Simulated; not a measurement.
The numbers below are computed, except where a source is named.
All-electron atom: Ti9+ in [Ne] 3s1 3p2 (not the ground configuration).

Code: a radial shooting solver on a logarithmic mesh with Libxc functionals. Model: scalar-relativistic Kohn-Sham, PBE, spin-polarised, spherical densities, finite nucleus; open shells are filled with parallel spins first; Fermi nuclear charge, rms radius 3.5921 fm.

Energy parts (hartree):
| part | energy |
|---|---|
| total | -822.99523 |
| kinetic | 830.42862 |
| electron-nucleus | -1856.89189 |
| Hartree | 239.83761 |
| exchange-correlation | -36.36956 |

Orbitals (lengths in bohr, moments of r in powers of bohr; r(max) is where P^2 peaks):
| orbital | occ. | eigenvalue (hartree) | <r^4> | r(max) | <r> |
|---|---|---|---|---|---|
| 1s up | 1 | -186.7139 | 0.0001090 | 0.04554 | 0.06957 |
| 1s down | 1 | -186.6537 | 0.0001090 | 0.04554 | 0.06956 |
| 2s up | 1 | -27.14077 | 0.02644 | 0.2678 | 0.3226 |
| 2s down | 1 | -27.07394 | 0.02612 | 0.2680 | 0.3222 |
| 2p up | 3 | -23.79258 | 0.02097 | 0.2183 | 0.2870 |
| 2p down | 3 | -23.71431 | 0.02069 | 0.2185 | 0.2867 |
| 3s up | 1 | -8.54896 | 1.137 | 0.8075 | 0.8779 |
| 3s down | 0 | -8.14098 | 1.132 | 0.7998 | 0.8737 |
| 3p up | 2 | -7.59327 | 1.265 | 0.8093 | 0.8884 |
| 3p down | 0 | -7.19072 | 1.264 | 0.7998 | 0.8837 |

The highest occupied level is 3p up at -206.62 eV. The configuration is held as typed, so some empty levels lie below it. The electron density at the nucleus is 8524 e/bohr^3 (large components only). The density falls to 0.001 e/bohr^3 at r = 1.99 bohr. The spin density at the nucleus is 63.56 e/bohr^3 (1s -0.50, 2s -0.05, 3s 64.11). Spin moment in Bohr magnetons: 3.

Timing: the calculation behind this took 0.11 s of wall time on one thread (processor not recorded).
